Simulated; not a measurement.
CH₃Cl₂In⁺, that is InCl2Me with one electron fewer. Charge 1, multiplicity 2. Geometry r2SCAN-D4/def2-SVP, that of the neutral singlet; atoms count from 1.

| atom | x (Å) | y (Å) | z (Å) |
| --- | --- | --- | --- |
| In1 | -0.8572 | 0.5007 | -0.0895 |
| Cl2 | -2.5231 | 0.0050 | -1.6747 |
| Cl3 | -1.4853 | 2.3145 | 1.2704 |
| C4 | 0.9911 | -0.5670 | 0.0968 |
| H5 | 0.8105 | -1.4478 | 0.7292 |
| H6 | 1.7405 | 0.0831 | 0.5670 |
| H7 | 1.3235 | -0.8885 | -0.8992 |

In the def2 sets In takes a core potential; there is no spin–orbit coupling.

Problem. Estimate the Mulliken populations from the PBE0/def2-TZVP orbitals of the program.

Solution. 
```
atom  charge (e)  spin (α − β)
 In1        0.96         -0.01
 Cl2       -0.08          0.34
 Cl3       -0.08          0.34
  C4       -0.46          0.34
  H5        0.22          0.00
  H6        0.22          0.00
  H7        0.22          0.00
```
Mulliken values depend strongly on the basis.

Problem. Where does the spin sit?

Solution. Summed by element: In -0.01, Cl 0.67, C 0.34, H 0.00, of 1 unpaired in all. Largest on single atoms: C4 0.34, Cl3 0.34, Cl2 0.34.

Problem. And the Mayer bond orders between heavy atoms (over 0.3)?

Solution. In1–Cl2 0.98 (2.35 Å); In1–Cl3 0.98 (2.35 Å); In1–C4 0.79 (2.14 Å).
